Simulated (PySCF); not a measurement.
# Core levels of SMILES [NH3+][GaH3-], GaH6N

Geometry:
```csv
atom,x (Å),y (Å),z (Å)
N1,-1.008,-0.073,-0.011
Ga2,1.136,0.080,-0.003
H3,-1.378,0.001,-0.958
H4,-1.432,0.669,0.546
H5,-1.317,-0.965,0.374
H6,1.373,-0.075,1.555
H7,1.460,-1.164,-0.929
H8,1.266,1.527,-0.634
```

Calculated values (PySCF 2.14 with density-fitted X2C routines): core levels, PBE0/pcJ-1 (dyall-v2z on Ga), gas phase, finite nuclei, structure from PBE0-D3(BJ)/def2-SVP.

Spinor energies are not binding energies: they lack relaxation and carry the functional's self-interaction error, while the splittings of deep shells compare well with spectra.

Problem. List the spinor energies −ε of Ga2 between 25 eV and 9 keV with their spin–orbit splittings (two-component X2C with spin–orbit coupling (screened-nuclear two-electron part)).

Solution. 
| shell | −ε (eV) | splitting (eV) |
| --- | --- | --- |
| 2s | 1279.8 |  |
| 2p1/2 | 1131.3 | 27.55 |
| 2p3/2 | 1103.7 |  |
| 3s | 154.50 |  |
| 3p1/2 | 106.11 | 3.69 |
| 3p3/2 | 102.42 |  |

Problem. What binding energies does ΔSCF with one localised hole give?

Solution. 
```
atom   line  binding energy (eV)  −ε less binding energy (eV)  partner line (eV)
 Ga2  2p3/2              1119.34                       -15.62      2p1/2 1146.89
```

−ε falls short of the binding energy where the functional's self-interaction lifts the orbital by more than relaxation lowers the ion. The partner line adds the orbital splitting. Absolute values are off by a few eV, shifts between compounds are better.

Timing: the PySCF run behind this (8 atoms in its input) took 22 s on one thread of Arm Neoverse V2, with a peak memory of 0.84 GiB. The host was shared with other jobs, which can slow a run.
